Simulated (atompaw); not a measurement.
# How hard is this curium PAW (atompaw) potential?

| Item | Value |
| --- | --- |
| Element | Cm |
| Generator | atompaw 4.2.0.5 |
| Type | PAW |
| Functional | PBE |
| Relativity | scalar-relativistic |
| Frozen core | [Xe] 4f14 |
| Valence charge | 28 |
| Reference configuration | 5d10 5f7 6s2 6p6 6d1 7s0 7p0 (charge +2) |
| Partial waves | 6s (bound): rc 2.35 bohr; 7s (bound, empty): rc 2.70 bohr; 6p (bound): rc 1.85 bohr; 7p (bound, empty): rc 2.70 bohr; 5d (bound): rc 1.25 bohr; 6d (bound): rc 2.70 bohr; 5f (bound): rc 1.70 bohr; 5f channel at -0.6 Ry: rc 1.70 bohr |
| Local potential | bessel scheme, radius 2.25 bohr |
| Core correction | smooth core density matched at 1.45 bohr |
| Augmentation charge | sinc compensation charge, radius 2.50 bohr; PAW radius 2.70 bohr; waves and projectors: custom polynom vanderbiltortho |

The pseudo-atom Hamiltonian at the reference potential is diagonalised in spherical Bessel functions j_l(qr) that vanish at 20 bohr, with q² up to the cutoff. All-electron valence levels (Ry): 6s -5.1426, 7s -1.1681, 6p -2.9254, 7p -0.7734, 5d -9.9169, 6d -1.0675, 5f -1.5182.

How do the lowest levels (Ry) of each channel move with the cutoff, and are there ghosts?

```csv
cutoff (Ry),s #1,s #2,p #1,p #2,p #3,d #1,d #2,f #1,f #2,Σ f·Δε (mRy)
8,-5.1348,-1.1676,-2.8368,-0.7703,-0.3462,-1.0607,-0.4067,-0.3512,-0.1923,97285.1
12,-5.1415,-1.1678,-2.9215,-0.7731,-0.3471,-1.0679,-0.4301,-0.3696,-0.2042,96556.7
21,-5.1425,-1.1680,-2.9245,-0.7733,-0.3472,-5.9397,-1.0675,-0.9326,-0.3082,43877.1
30,-5.1425,-1.1681,-2.9253,-0.7734,-0.3472,-8.3000,-1.0675,-1.4495,-0.3223,16650.6
45,-5.1425,-1.1681,-2.9254,-0.7734,-0.3472,-9.7487,-1.0675,-1.5131,-0.3235,1718.2
55,-5.1426,-1.1681,-2.9254,-0.7734,-0.3472,-9.8948,-1.0675,-1.5145,-0.3235,247.5
70,-5.1426,-1.1681,-2.9254,-0.7734,-0.3472,-9.9057,-1.0675,-1.5176,-0.3235,116.4
100,-5.1426,-1.1681,-2.9254,-0.7734,-0.3472,-9.9146,-1.0675,-1.5181,-0.3235,23.5
120,-5.1426,-1.1681,-2.9254,-0.7734,-0.3472,-9.9162,-1.0675,-1.5182,-0.3236,7.0
180,-5.1426,-1.1681,-2.9254,-0.7734,-0.3472,-9.9168,-1.0675,-1.5182,-0.3236,1.0
230,-5.1426,-1.1681,-2.9254,-0.7734,-0.3472,-9.9169,-1.0675,-1.5183,-0.3236,0.4
400,-5.1426,-1.1681,-2.9254,-0.7734,-0.3472,-9.9169,-1.0675,-1.5183,-0.3236,0.0
```

Result: no extra level below or beside the all-electron valence levels (s, p, d, f tested); 10 mRy is reached at 120 Ry and 1 mRy at 180 Ry.

The atompaw run behind this needed 8.7 s (wall time) on one thread (processor not recorded).
